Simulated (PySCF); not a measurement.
## Spinor energies of Rn⁶⁰⁺ (radon, charge +60)

Start: [Ar] 3d8; 3d3/2 filled at m_j = -3/2, -1/2, +1/2, +3/2; 3d5/2 filled at m_j = -1/2, +1/2, +3/2, +5/2. Calculated with PySCF 2.14 in an even-tempered Gaussian basis (15 s from 19 bohr⁻², ratio 2.8; 13 p from 24 bohr⁻², ratio 2.8; 8 d from 24 bohr⁻², ratio 2.8; 3 f from 86 bohr⁻², ratio 3): generalised Hartree-Fock with the X2C-1e Hamiltonian and a Gaussian nucleus; one run each with spin-orbit coupling (SO) switched off, then screened by Boettger's factors.

| spinor shell | electrons | ε, spin-free (eV) | ε, screened SO (eV) | weight of nominal j (screened SO) | rms radius, screened SO (bohr) |
| --- | --- | --- | --- | --- | --- |
| 1s1/2 | 2 | -102896.5 | -102843.8 | 1.000 | 0.0169 |
| 2s1/2 | 2 | -22000.9 | -21983.2 | 1.000 | 0.0681 |
| 2p1/2 | 2 | -19275.0 | -21298.7 | 1.000 | 0.0573 |
| 2p3/2 | 4 | -19275.0 | -18515.2 | 1.000 | 0.0660 |
| 3s1/2 | 2 | -8050.6 | -8045.3 | 1.000 | 0.170 |
| 3p1/2 | 2 | -7255.0 | -7756.6 | 1.000 | 0.161 |
| 3p3/2 | 4 | -7255.0 | -7061.8 | 1.000 | 0.178 |
| 3d3/2 | 4 | -6551.8 | -6635.3 | 0.998 | 0.153 |
| 3d5/2 | 4 | -6551.8 | -6491.1 | 0.999 | 0.157 |

```
   quantity     spin-free   screened SO
E (hartree)  -20281.48271  -20335.93409
        M_J             4             4
       ⟨J²⟩        20.000        20.000
       ⟨L²⟩        12.000        13.366
       ⟨S²⟩         2.000         1.809
```

Each row is a mean over spinors that exchange with the open shell spreads, by up to 45.481 eV (3p3/2).

Breit and QED terms are absent; they matter most for the inner s and p1/2 levels.

Densities and radii are taken from the X2C orbitals without a picture-change correction, which distorts them close to the nucleus.

Without spin-orbit coupling the j labels of p, d and f shells carry no meaning; the spin-free column gives the mean over the occupied spinors of each nl shell.

Run times: of two timed runs behind this, the shorter took 3.7 s of wall time and the longer 8.7 s, on one thread of Intel Xeon 6975P-C. The hosts were shared with other jobs. Work shared with other runs, such as the integrals, isn't counted.
